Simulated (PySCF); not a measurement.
**Exercise with solution: chemical shift, span and skew from a shielding tensor**

2,2-difluorooxete (C₃H₂F₂O), SMILES FC1(F)C=CO1. Atoms are numbered in the order given.

```xyz
8

F     -1.1380     0.0227     1.0767
C     -0.3531     0.0635     0.0000
F     -1.1380     0.0227    -1.0767
C      0.8160     1.0304     0.0000
C      1.5813    -0.0672     0.0000
O      0.5816    -1.0402     0.0000
H      0.9330     2.1090     0.0000
H      2.6329    -0.3556     0.0000
```

Coordinates come from a B3LYP-D3(BJ)/def2-SVP optimisation.

GIAO shieldings from PBE/pcSseg-1 in PySCF, non-relativistic, no solvent. The symmetric part of the tensor of C2 has the principal values 37.8, 39.2, 57.3 ppm. The same nucleus in TMS has σ = 182.0 ppm at this level (PySCF, at its B3LYP-D3(BJ)/def2-TZVP geometry).

Work out the isotropic shielding, the ¹³C shift against TMS, the span and the skew.


σ(iso) = (σ11 + σ22 + σ33)/3 = 44.8 ppm. δ = σ(ref) − σ(iso) = 182.0 − (44.8) = 137.2 ppm.
Span Ω = σ33 − σ11 = 19.5 ppm. Skew κ = 3(σ(iso) − σ22)/Ω = 0.86. Tumbling in solution averages the tensor to δ; in a static solid the shielding alone would spread this spin-1/2 line over Ω.
